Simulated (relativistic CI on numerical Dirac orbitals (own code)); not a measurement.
## Inner-shell lines of Ir⁶²⁺

These numbers are calculated, not measured: Dirac-Coulomb-Breit CI, orbitals from a KLI potential per configuration, model QED (radiative potential, 1s self-energy scaled to tabulated hydrogen-like ionisation energies), unscaled Slater integrals (own radial code, finite nucleus).

CI space (outside the closed core 1s2 2p6): 2s2 3s2 3p3, 2s 3s2 3p4, 2s 3s2 3p3 4p, 2s 3s 3p4 4p, 2s2 3s 3p4, 2s 3s 3p5. Levels of other configurations are missing.

The table holds the strongest lines. The upper levels have an inner-shell vacancy. Auger decay, open to those above the ionisation limit, is not computed, and radiative decays to configurations outside the model are missing too. Absolute energies can be off by a few tenths of a per cent, so close lines can change order. LS names give the leading component, which can be well under half, for lower levels too. Brackets number the levels in order of energy.

```csv
λ (Å),Upper,Lower,A (s⁻¹),gA (s⁻¹)
1.11254,2s 3s2 3p4 4P_5/2 [14],2s2 3s2 3p3 2D°_5/2 [3],3.03e+14,1.82e+15
1.11174,2s 3s2 3p4 2D_5/2 [19],2s2 3s2 3p3 2P°_3/2 [8],4.47e+14,2.68e+15
1.11172,2s 3s2 3p4 2P_3/2 [15],2s2 3s2 3p3 2D°_5/2 [3],5.62e+14,2.25e+15
1.11172,2s 3s2 3p4 2S_1/2 [16],2s2 3s2 3p3 2P°_1/2 [4],6.79e+14,1.36e+15
1.11125,2s 3s2 3p4 4P_5/2 [14],2s2 3s2 3p3 4S°_3/2 [2],3.57e+14,2.14e+15
1.07053,2s 3s2 3p4 2P_3/2 [15],2s2 3s2 3p3 2P°_3/2 [1],8.73e+14,3.49e+15
1.07047,2s 3s 3p5 4P°_5/2 [21],2s2 3s 3p4 4P_5/2 [5],4.48e+14,2.69e+15
1.06983,2s 3s2 3p4 2D_5/2 [19],2s2 3s2 3p3 2D°_5/2 [3],4.32e+14,2.59e+15
1.06964,2s 3s2 3p4 4P_3/2 [17],2s2 3s2 3p3 4S°_3/2 [2],3.69e+14,1.48e+15
1.06932,2s 3s2 3p4 2D_3/2 [20],2s2 3s2 3p3 2D°_5/2 [3],6.09e+14,2.44e+15
1.06922,2s 3s 3p5 2P°_3/2 [27],2s2 3s 3p4 2D_5/2 [10],6.71e+14,2.68e+15
1.06901,2s 3s2 3p4 2P_1/2 [18],2s2 3s2 3p3 4S°_3/2 [2],7.23e+14,1.45e+15
1.0686,2s 3s 3p5 2P°_3/2 [22],2s2 3s 3p4 4P_5/2 [5],6.41e+14,2.56e+15
0.857059,2s 3s 3p4 4p 4D°_7/2 [52],2s2 3s 3p4 4P_5/2 [5],1.57e+14,1.26e+15
0.855718,2s 3s2 3p3 4p 2F_7/2 [44],2s2 3s2 3p3 2D°_5/2 [3],1.67e+14,1.33e+15
0.846248,2s 3s 3p4 4p 4P°_5/2 [84],2s2 3s 3p4 4P_5/2 [5],2.35e+14,1.41e+15
0.845783,2s 3s 3p4 4p 4D°_7/2 [85],2s2 3s 3p4 4P_5/2 [5],1.50e+14,1.20e+15
0.845749,2s 3s2 3p3 4p 2D_5/2 [36],2s2 3s2 3p3 2P°_3/2 [1],2.57e+14,1.54e+15
0.845284,2s 3s2 3p3 4p 2D_5/2 [63],2s2 3s2 3p3 2D°_5/2 [3],2.01e+14,1.21e+15
0.845191,2s 3s2 3p3 4p 2F_7/2 [65],2s2 3s2 3p3 2D°_5/2 [3],1.87e+14,1.50e+15
```

Time and hardware: the calculation behind this took 0.4 s on one thread (processor not recorded).
